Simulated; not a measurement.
## A rate constant, worked out

An elementary step of C$_{2}$H$_{8}$SSi, singlet (C₂H₈SSi (C[SiH](C)S) → C₂H₆Si (C[Si]C) + H₂S (still joined by a long Si–S bond); Si–S, Si–H broken or loosened, S–H formed or tightened). The start structure is the reactant molecule, and the electronic barrier above it is 3.024 eV by CCSD(T) at an estimated basis limit (MP2 extrapolated from triple and quadruple zeta, plus CCSD(T) − MP2 in triple zeta). Program: an electronic-structure code. Basis: def2-TZVPP and def2-QZVPP. Cores are frozen in the correlated methods. Extrapolation: Hartree–Fock as exp(−7.88 √X), correlation as X^−2.97. Harmonic wavenumbers at PBE0-D4/def2-TZVP, in cm⁻¹:

Start: 139, 160, 167, 178, 202, 235, 485, 613, 656, 670, 708, 734, 814, 856, 886, 911, 1273, 1279, 1441, 1443, 1449, 1456, 2196, 2712, 3046, 3051, 3129, 3134, 3140, 3143.

Saddle: 242i, 105, 141, 153, 167, 209, 234, 353, 479, 628, 642, 720, 732, 750, 871, 1141, 1249, 1259, 1430, 1438, 1441, 1454, 1746, 2721, 3024, 3028, 3104, 3106, 3136, 3137.

Task: Work out the transition-state-theory rate constant at 600 K from these numbers alone (harmonic vibrations; rotation, path degeneracy and anharmonicity left out), and the Wigner tunnelling factor. Use 1 cm⁻¹ = 1.2398 × 10⁻⁴ eV and k_B = 8.617 × 10⁻⁵ eV/K.

Result: Zero-point energies, half the sums: start 40306/2 cm⁻¹ = 2.4987 eV; saddle, real modes only, 38598/2 cm⁻¹ = 2.3928 eV.
Barrier with zero-point energy: 3.024 + 2.3928 − 2.4987 = 2.9181 eV.
k_BT = 0.05170 eV, so the barrier is 56.44 k_BT.
Vibrational partition functions from the zero-point level, ln q = −Σ ln(1 − exp(−hν/k_BT)): start 8.623, saddle 9.267.
k = (k_BT/h) exp(ln q‡ − ln q) exp(−E0/k_BT), with log₁₀(k_BT/h in s⁻¹) = 13.10: log₁₀ k = 13.10 + (0.644 − 56.44)/2.3026 = -11.13, so k ≈ 7 × 10^(-12) s⁻¹.
Wigner factor: 1 + (hν‡/k_BT)²/24 = 1 + (0.58)²/24 = 1.01. A change of 1 kcal/mol (0.043 eV) in the barrier would change k by a factor of 2.3 at this temperature.

T1 diagnostic: at most 0.014. The restricted Hartree–Fock reference is unstable towards an unrestricted one at one or more of these structures.

Losses and insertions of silylenes and their heavier kin drive the gas-phase chemistry of silicon and germanium vapour deposition.

For scale, one of the runs: CCSD(T)/def2-TZVPP, 258 basis functions, launched by `dft run in.yaml --threads 4 --pin off --events-out ev --progress --plain --max-ram 9574MiB`. The run took 38 s on 4 CPU threads of an AMD EPYC 9R45 (shared host), with 5.6 GiB of host memory at its peak.
